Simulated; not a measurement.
Results of a calculation; reference values are marked as such.
All-electron atom: neutral meitnerium in [Rn] 5f12 6d9 7s2 (a chosen configuration; the ground configuration is not known).

Code: a radial shooting solver on a logarithmic mesh with Libxc functionals. Model: Dirac Kohn-Sham, BLYP, spin-unpolarised, spherical densities, finite nucleus; open shells fill j = l - 1/2 first; Fermi nuclear charge, rms radius 6.02 fm (estimated from 0.836 A^(1/3) + 0.57 fm).

Energy parts (hartree):
total: -43948.6330
kinetic: 60898.1335
electron-nucleus: -119958.5827
Hartree: 15777.5555
exchange-correlation: -665.7394

Orbitals (lengths in bohr, moments of r in powers of bohr):
orbital,occ.,eigenvalue (hartree),<r^2>,<r^4>,small-component weight
1s1/2,2,-6534.350,0.0001552,7.435e-08,1.92e-01
2s1/2,2,-1310.294,0.002214,9.092e-06,4.71e-02
2p1/2,2,-1275.287,0.001442,4.807e-06,4.76e-02
2p3/2,4,-933.6113,0.002591,0.00001328,3.67e-02
3s1/2,2,-348.5485,0.01456,0.0003261,1.65e-02
3p1/2,2,-331.4888,0.01276,0.0002645,1.66e-02
3p3/2,4,-249.4177,0.01873,0.0005502,1.33e-02
3d3/2,4,-222.5587,0.01375,0.0003331,1.32e-02
3d5/2,6,-208.0500,0.01528,0.0004025,1.25e-02
4s1/2,2,-98.17171,0.06564,0.006166,6.37e-03
4p1/2,2,-89.89511,0.06386,0.005973,6.30e-03
4p3/2,4,-66.77271,0.08821,0.01125,5.04e-03
4d3/2,4,-53.82918,0.08418,0.01077,4.81e-03
4d5/2,6,-49.98567,0.09121,0.01259,4.55e-03
4f5/2,6,-32.97402,0.07898,0.01057,4.20e-03
4f7/2,8,-31.85613,0.08209,0.01137,4.09e-03
5s1/2,2,-24.96670,0.2565,0.09134,2.37e-03
5p1/2,2,-21.32565,0.2673,0.1007,2.27e-03
5p3/2,4,-14.82869,0.3661,0.1887,1.77e-03
5d3/2,4,-9.49821,0.4177,0.2557,1.53e-03
5d5/2,6,-8.55572,0.4534,0.3015,1.43e-03
6s1/2,2,-4.36306,1.084,1.650,6.91e-04
6p1/2,2,-3.08386,1.252,2.258,6.01e-04
5f5/2,6,-2.33169,0.6521,0.7188,1.01e-03
5f7/2,6,-2.14108,0.6832,0.7932,9.72e-04
6p3/2,4,-1.76229,1.868,5.134,4.09e-04
6d3/2,4,-0.33285,3.642,24.11,2.19e-04
7s1/2,2,-0.30508,7.890,100.0,9.24e-05
6d5/2,5,-0.23499,4.392,36.99,1.85e-04

The highest occupied level is 6d5/2 at -6.394 eV. Summed over all electrons, <r^2> = 82.29 bohr^2, which gives a Langevin (diamagnetic) susceptibility term of -65.2 x 10^-6 cm^3/mol.

Timing: the calculation behind this took 0.19 s of wall time on one thread (processor not recorded).
